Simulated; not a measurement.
Consider the formal exchange of groups at a B–O bond: `NBOCF` + `NCS` → `NBC(N)S` + `OCF`.

Gas-phase electronic energies from the program, PBE0-D4/def2-TZVP geometries. CCSD(T)/CBS is the MP2 limit (def2-TZVPP, def2-QZVPP) plus CCSD(T) − MP2 in def2-TZVPP, frozen cores. Functionals use def2-TZVPP. B3LYP here is the variant with VWN-RPA as its local correlation; programs differ in this. Each species was taken in one conformer, which may not be the lowest.

`NBOCF`:

Cartesian coordinates in Å:
```
N -1.057 1.641 0.412
B -0.634 0.326 0.245
O 0.694 0.095 -0.046
C 1.124 -1.175 -0.335
F 1.005 -1.414 -1.684
H -2.004 1.879 0.640
H -0.442 2.429 0.297
H -1.396 -0.591 0.371
H 0.526 -1.936 0.181
H 2.183 -1.254 -0.081
```

`NCS`:

Z-matrix (Å, degrees):
```
C
S 1 1.811
N 1 1.444 2 112.7
H 1 1.097 2 107.3 3 -128.3
H 1 1.092 2 104.7 3 117.9
H 2 1.342 1 96.7 3 83.9
H 3 1.012 1 111.0 2 -65.0
H 3 1.014 1 110.4 2 175.5
```

`NBC(N)S`:

Z-matrix (Å, degrees):
```
C
B 1 1.574
S 1 1.856 2 101.0
N 1 1.436 2 114.2 3 -113.2
H 1 1.098 2 113.7 3 113.4
N 2 1.392 1 121.0 3 -98.6
H 2 1.197 1 119.5 3 80.9
H 3 1.344 1 96.8 2 76.3
H 4 1.009 1 112.6 2 -40.1
H 4 1.010 1 113.2 2 -165.8
H 6 1.005 2 122.8 1 174.6
H 6 1.006 2 123.6 1 -2.2
```

`OCF`:

Z-matrix (Å, degrees):
```
C
F 1 1.381
O 1 1.370 2 111.1
H 1 1.091 2 107.8 3 -117.4
H 1 1.096 2 106.3 3 123.2
H 3 0.962 1 109.3 2 70.7
```

Question: Is it downhill or uphill in electronic energy at CCSD(T)/CBS, and by how much? (An estimate is asked.)

Answer: Computed: Uphill: ΔE = +26.7 kcal/mol.

Question: What do these levels give: PBE-D4, PBE0-D4, ωB97M-V, PBE, r2SCAN, B3LYP, HF/def2-TZVPP, SCS-MP2/def2-TZVPP, CCSD(T)/def2-TZVPP, SCS-MP2/def2-QZVPP, HF/CBS(def2), MP2/CBS(def2)? (Best estimate.)

Answer: The calculation gave: PBE-D4 24.4, PBE0-D4 25.6, ωB97M-V 27.0, PBE 25.4, r2SCAN 26.9, B3LYP 28.5, HF/def2-TZVPP 32.1, SCS-MP2/def2-TZVPP 27.5, CCSD(T)/def2-TZVPP 26.8, SCS-MP2/def2-QZVPP 27.6, HF/CBS(def2) 32.4, MP2/CBS(def2) 26.4 kcal/mol.

Largest T1 diagnostic among the species: 0.012.

From PBE to PBE0 (25 % exact exchange), in def2-TZVPP and without D4, ΔE moves by +1.1 kcal/mol. In def2-TZVPP, CCSD(T) changes the Hartree–Fock value by −5.3 kcal/mol (the triples alone add −0.8 kcal/mol) and MP2 changes it by −5.5 kcal/mol.

Wall times of runs on species here (6 to 12 atoms): PBE-D4/def2-TZVPP single point (4 runs), 0.85 to 2.7 s each; PBE0-D4/def2-TZVPP single point (4 runs), 0.9 to 3.2 s each; wB97M-V/def2-TZVPP single point (4 runs), 3.1 to 12 s each; MP2/def2-QZVPP single point (4 runs), 4.3 to 23 s each; PBE0-D4/def2-TZVP vibrational analysis (3 runs), 24 s to 2.5 min each; CCSD(T)/def2-TZVPP single point (4 runs), 7.5 s to 2.9 min each. They ran on 2 to 4 threads of Arm Neoverse V2 (where recorded). Some hosts were shared with other jobs. The program was a development build.
